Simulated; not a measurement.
Initial-state core-level shifts of the dubnium ion Db2+ when its valence configuration changes from [Rn] 5f14 6d2 7s1. Method: scalar-relativistic Kohn-Sham, r2SCAN, spin-unpolarised, spherical densities, finite nucleus; meta-GGA in the generalised Kohn-Sham scheme; Fermi nuclear charge, rms radius 5.96 fm (estimated from 0.836 A^(1/3) + 0.57 fm); computed with a radial shooting solver on a logarithmic mesh with Libxc functionals. Shifts are changes of the shell-averaged eigenvalues in eV (positive: less bound); the change of the density at the nucleus, which sets a Mossbauer isomer shift, is in e/bohr^3, on a base of 2.136e+07.

valence                    2p       4p       4f       5s  density at nucleus
5f14 6d1 7s2           -2.003   -1.965   -1.961   -1.957                +913
5f13 6d3 7s1           -7.454   -7.822   -7.873   -7.570                +393
5f14 6d3               +1.923   +1.891   +1.888   +1.885                -866
5f14 6d1 7s1 7p1       -3.932   -3.892   -3.888   -3.887                 +64
5f14 6d2 7p1           -1.903   -1.904   -1.905   -1.910                -831
5f12 6d4 7s1          -15.084  -15.831  -15.938  -15.254                +799
5f12 6d2 7s1 7p2      -23.418  -24.058  -24.159  -23.437                +981
5f13 6d2 7s1 7p1      -11.504  -11.829  -11.876  -11.565                +468
5f13.5 6d2 7s1 7p0.5   -5.701   -5.864   -5.887   -5.744                +228

Run times: 10 timed runs behind this took 0.11 to 0.14 s of wall time each (median 0.13 s), on one thread (processor not recorded).
